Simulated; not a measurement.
Species: the dubnium ion Db6+. Configuration: [Hg] 5f14 6p5 (not the ground configuration). Calculated with a radial shooting solver on a logarithmic mesh with Libxc functionals: scalar-relativistic Kohn-Sham, PBEsol, spin-polarised, spherical densities, finite nucleus; open shells are filled with parallel spins first (spin-orbit coupling, left out, can overturn this in heavy ions); Fermi nuclear charge, rms radius 5.96 fm (estimated from 0.836 A^(1/3) + 0.57 fm).

Normalised radial functions P(r) = r R(r), r in bohr:

| r | 6p up | 6p down | 5f up |
|---|---|---|---|
| 0.001745 | 0.0100 | 0.0100 | 0.0000 |
| 0.002327 | 0.0155 | 0.0155 | 0.0000 |
| 0.003104 | 0.0238 | 0.0238 | 0.0000 |
| 0.00414 | 0.0362 | 0.0362 | 0.0000 |
| 0.005566 | 0.0547 | 0.0548 | 0.0000 |
| 0.007423 | 0.0800 | 0.0801 | 0.0001 |
| 0.009901 | 0.1129 | 0.1131 | 0.0003 |
| 0.01321 | 0.1516 | 0.1518 | 0.0009 |
| 0.01761 | 0.1885 | 0.1888 | 0.0026 |
| 0.02349 | 0.2075 | 0.2078 | 0.0068 |
| 0.03133 | 0.1834 | 0.1836 | 0.0171 |
| 0.04179 | 0.0907 | 0.0908 | 0.0411 |
| 0.05574 | -0.0699 | -0.0700 | 0.0918 |
| 0.07434 | -0.2344 | -0.2347 | 0.1868 |
| 0.09915 | -0.2700 | -0.2703 | 0.3369 |
| 0.1322 | -0.0696 | -0.0696 | 0.5178 |
| 0.1764 | 0.2635 | 0.2639 | 0.6374 |
| 0.2352 | 0.3751 | 0.3755 | 0.5468 |
| 0.3138 | 0.0212 | 0.0210 | 0.1450 |
| 0.4185 | -0.4761 | -0.4768 | -0.4731 |
| 0.5626 | -0.4500 | -0.4501 | -1.0139 |
| 0.7504 | 0.2144 | 0.2159 | -1.1666 |
| 1.001 | 0.8850 | 0.8861 | -0.9596 |
| 1.335 | 1.0196 | 1.0183 | -0.6025 |
| 1.78 | 0.6750 | 0.6744 | -0.2847 |
| 2.375 | 0.2669 | 0.2684 | -0.0939 |
| 3.167 | 0.0582 | 0.0591 | -0.0192 |
| 4.224 | 0.0059 | 0.0061 | -0.0020 |

6p up: eigenvalue -105.21 eV, 4 radial nodes at r = 0.0497, 0.141, 0.317, 0.694 bohr, <r> = 1.34 bohr, 90 % of the charge inside 1.90 bohr. 6p down: eigenvalue -104.32 eV, 4 radial nodes at r = 0.0497, 0.141, 0.317, 0.693 bohr, <r> = 1.34 bohr, 90 % of the charge inside 1.91 bohr. 5f up: eigenvalue -94.205 eV, 1 radial node at r = 0.337 bohr, <r> = 0.879 bohr, 90 % of the charge inside 1.35 bohr.

Timing: the calculation behind this took 0.36 s on one thread (processor not recorded).
